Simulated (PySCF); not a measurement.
Species: C6H11N.
SMILES with atom numbers: `[CH3:1][CH2:2][NH:3][C@:4]12[CH2:5][C@H:6]1[CH2:7]2` (hydrogens: H8, H9, H10 on C1; H11, H12 on C2; H13 on N3; H14, H15 on C5; H16 on C6; H17, H18 on C7)

Structure used (GFN2-xTB), in Å, numbered top down from 1:
```
atom  x, y, z in Å
C1     2.6943   -0.8273   -0.2304
C2     1.4995    0.0044    0.2102
N3     0.2693   -0.5652   -0.3300
C4    -0.8902    0.1313    0.0373
C5    -1.8682   -0.1439    1.1395
C6    -2.3315    0.0461   -0.2733
C7    -1.6059    1.3408   -0.5105
H8     3.6052   -0.4503    0.2269
H9     2.5534   -1.8634    0.0652
H10    2.8087   -0.7869   -1.3120
H11    1.4092   -0.0155    1.2998
H12    1.6406    1.0543   -0.0978
H13    0.3388   -0.6566   -1.3404
H14   -2.0740    0.6302    1.8713
H15   -1.8902   -1.1481    1.5419
H16   -2.9512   -0.5501   -0.9064
H17   -1.8135    2.1873    0.1354
H18   -1.4029    1.6192   -1.5383
```

Method used: TDDFT PBE0/def2-SVPD, vertical, gas phase, core orbitals frozen in the response in PySCF 2.14.0, density-fitted response routines.

```csv
state,E (eV),E (hartree),f,|μ| (D),"main configurations (H = HOMO, L = LUMO)"
S1,5.96,0.2192,0.0096,0.65,H→L (93%)
S2,6.50,0.2387,0.020,0.90,"H→L+1 (71%), H→L+2 (24%)"
S3,6.69,0.2460,0.014,0.74,"H→L+2 (66%), H→L+1 (22%), H-1→L (9%)"
S4,6.90,0.2536,0.025,0.99,H→L+3 (95%)
S5,6.96,0.2556,0.014,0.72,H-1→L (80%)
S6,7.18,0.2639,0.0029,0.32,H→L+4 (80%)
S7,7.38,0.2714,0.023,0.90,"H-1→L+1 (61%), H-1→L+2 (23%), H→L+4 (8%)"
S8,7.49,0.2752,0.048,1.30,"H→L+6 (74%), H-1→L+2 (10%)"
```

Triplets, Tamm–Dancoff:

| state | E (eV) | λ (nm) | main configurations (H = HOMO, L = LUMO) |
| --- | --- | --- | --- |
| T1 | 5.79 | 214.2 | H→L (87%) |
| T2 | 6.33 | 195.9 | H→L+1 (56%), H→L+2 (25%) |
| T3 | 6.59 | 188.0 | H→L+2 (50%), H→L+1 (26%), H-1→L (15%) |

The lowest singlet lies at 5.96 eV (208 nm, ultraviolet) and is weak; its leading configuration is HOMO→LUMO (93%). The most intense listed level is S8 at 7.49 eV (166 nm, f = 0.048), 1.52 eV above S1. It is the last of those listed, so stronger ones may follow. Löwdin shares by element: HOMO nitrogen 43%, carbon 32% or more (atoms not listed hold the other 25%); LUMO carbon 38% or more, hydrogen 11% or more (atoms not listed hold the other 51%). The oscillator strengths of these states sum to 0.157; summed over the whole spectrum of an exact calculation they would give the number of electrons, 54 (Thomas–Reiche–Kuhn). The listed states span 1.52 eV, and the widest gap between neighbours is 0.53 eV (S1 to S2). Weighted by f, the mean energy of these states is 7.03 eV. The window holds the lowest 8 singlets.

One conformer stands for the species.

The TDDFT PBE0/def2-SVPD run behind this (18 atoms in its input) took 98 s of wall time on one thread of Intel Xeon at 2.5 GHz, with a peak memory of 0.85 GiB. The host was shared with other jobs, which can slow a run.
